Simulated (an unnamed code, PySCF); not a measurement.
Reaction 2 R1 → P1, each structure at its B3LYP-D3(BJ)/def2-TZVP stationary point, reached from a drawn start (curvature not checked).
R1: CH4 (SMILES C), charge 0, multiplicity 1.
P1, C2H8 (SMILES C.C) (charge 0, multiplicity 1):
```
atom    x (Å)    y (Å)    z (Å)
----  -------  -------  -------
C      0.0000   0.0004  -2.3509
H      0.0015   0.0022  -1.2618
H      0.9915  -0.2665  -2.7143
H     -0.2658   0.9921  -2.7147
H     -0.7272  -0.7260  -2.7113
C      0.0000  -0.0004   2.3509
H      0.0015  -0.0022   1.2618
H      0.9915   0.2665   2.7143
H     -0.2658  -0.9921   2.7147
H     -0.7272   0.7260   2.7113
```

P less R. No zero-point or thermal terms. One arrangement of each flexible species, with no search for the lowest. No counterpoise correction.

Correlated levels freeze the cores.

Programs: unnamed code (Gaussian orbitals); PySCF for the D3/D4 terms. No computed number here is a measurement.

Total energies in hartree:

| structure | PBE/def2-TZVPPD | B3LYP-D3(BJ)/def2-TZVPPD | CCSD(T)/aug-cc-pVTZ |
|---|---|---|---|
| R1 | -40.464315 | -40.541067 | -40.440930 |
| P1 | -80.928827 | -81.082446 | -80.882344 |

Task: Work out the reaction energy at each level in meV (1 hartree = 27211.38625 meV), and say how far PBE/def2-TZVPPD lies from CCSD(T)/aug-cc-pVTZ.

Result: 
- PBE/def2-TZVPPD: (-80.928827) − 2 × (-40.464315) = -0.000197 hartree = -5.4 meV
- B3LYP-D3(BJ)/def2-TZVPPD: (-81.082446) − 2 × (-40.541067) = -0.000312 hartree = -8.5 meV
- CCSD(T)/aug-cc-pVTZ: (-80.882344) − 2 × (-40.440930) = -0.000484 hartree = -13.2 meV
PBE/def2-TZVPPD less CCSD(T)/aug-cc-pVTZ: 7.8 meV. CCSD(T)/aug-cc-pVTZ is the level counted from, the highest shown, and no exact or measured value.

The unnamed code is an electronic-structure program.
